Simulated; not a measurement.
The gradient vanishes at this geometry of boric acid (point group Cs).

```xyz
7

O     -1.1809    -0.9968    -0.2929
B     -0.0833    -0.2054    -0.0605
O     -0.2935     1.1132     0.3236
O      1.1456    -0.8080    -0.2345
H     -2.0031    -0.5021    -0.1483
H      0.5108     1.6297     0.4810
H      1.9043    -0.2303    -0.0684
```
Charge 0, spin multiplicity 1.

A frequency calculation with PBE/def2-TZVP, restricted as run follows. What does it show?

Minimum. Harmonic wavenumbers (cm⁻¹): 275, 428, 442, 459, 511, 645 (the lowest ones). Another start of this set ends 4.36 kcal/mol lower at this level (same bonds; that end against this one: another conformation or arrangement; C3h).
